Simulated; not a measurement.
Results at the PBE0-D4/def2-TZVP geometry: LUMO energy (PBE0/def2-TZVPP) 1.56 eV; HOMO energy (B3LYP/def2-TZVPP) -7.42 eV; LUMO energy (ωB97M-V/def2-TZVPP) 2.92 eV.

Which molecule gave them?
A. `BNCO`
B. `C[C@@H]1O[C@H]1C`
C. `CC(C)C=O`
D. `C=C(C)CO`

B. The others give `C=C(C)CO`: 0.15, -7.21, 2.17; `BNCO`: -0.07, -7.98, 1.72; `CC(C)C=O`: -0.63, -7.13, 1.61.

B3LYP here is the variant with VWN-RPA as its local correlation; programs differ in this.

Wall times of runs on species here: PBE0-D4/def2-TZVP vibrational analysis (2 runs), 1.9 to 2.2 min each. They ran on 2 to 4 threads of Arm Neoverse V1 or Intel Xeon Platinum 8375C. Shared hosts; development build.
